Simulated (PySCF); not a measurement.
Caution: the highest occupied level lies above zero, a sign of self-interaction error; by Delta-SCF the extra electron is bound.

# CH$_{2}$Cl, SMILES `[CH2-]Cl` (charge -1, multiplicity 1)

All values below come from B3LYP-D3(BJ)/def2-TZVPD // PBE0-D4/def2-TZVPD (PySCF).

The HOMO is 0.86 eV and the vertical detachment energy (Delta-SCF) comes out as 1.54 eV. The total energy is -499.5167 Ha. The cost is very roughly 21 core-seconds.

```xyz
4

C     -0.3296     0.0211     0.3289
Cl     1.5600    -0.0694     0.0523
H     -0.5669     0.8875    -0.3193
H     -0.6451    -0.8442    -0.2866
```
Charge -1, spin multiplicity 1.
